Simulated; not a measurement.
Molecule: BeCl₂ (charge 0, triplet). 
Geometry from a B3LYP-D3(BJ)/def2-TZVP optimisation:
```
Be
Cl 1 1.9937
Cl 1 1.9937 2 83.77
```
Charge 0, spin multiplicity 3.

Basis-set convergence of Hartree-Fock and CCSD correlation energies (hartree) with the program. Frozen core in correlated methods unless marked; unrestricted references for open shells; no spin-orbit coupling. No relativistic terms.

```tsv
basis	functions	E(HF)	E(corr, CCSD)
def2-SVPD	66	-933.32247	-0.33216
def2-TZVPPD	124	-933.64450	-0.43526
def2-QZVPPD	194	-933.67392	-0.47372
```

Task: Extrapolate the correlation energy of the two largest sets (X = 3 and 4) as X^-3.

Result: E(corr) = (64·(-0.47372) - 27·(-0.43526))/37 = -0.5018 Eh, an estimate of the basis-set limit. The largest set recovers 94.4 % of it.
